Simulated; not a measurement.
Species: At LXXII. Configuration: [Ne] 3s2 3p2. Calculated with a radial shooting solver on a logarithmic mesh with Libxc functionals: scalar-relativistic Kohn-Sham, PBEsol, spin-polarised, spherical densities, finite nucleus; open shells are filled with parallel spins first (spin-orbit coupling, left out, can overturn this in heavy ions); Fermi nuclear charge, rms radius 5.5391 fm.

Unscreened Slater integrals over Kohn-Sham orbitals (eV). They are taken over the spin-up orbitals.

integral    value
F0(3p,3p)  159.63
F2(3p,3p)  79.436
F0(3p,3s)  158.88
G1(3p,3s)  102.98
F0(3p,2p)  211.15
F2(3p,2p)  55.243
G0(3p,2p)  22.324
G2(3p,2p)  24.776
F0(3p,2s)  206.30
G1(3p,2s)  17.676
F0(3s,3s)  158.56
F0(3s,2p)  206.90
G1(3s,2p)  22.151
F0(3s,2s)  203.86
G0(3s,2s)  18.002
F0(2p,2p)  427.54
F2(2p,2p)  201.58
F0(2p,2s)  402.63
G1(2p,2s)  232.66
F0(2s,2s)  387.39

Derived for the open shells (J is the average intra-shell exchange parameter used in DFT+U). 3p: J = F2/5 = 15.89 eV.

The calculation behind this took 0.12 s of wall time on one thread (processor not recorded).
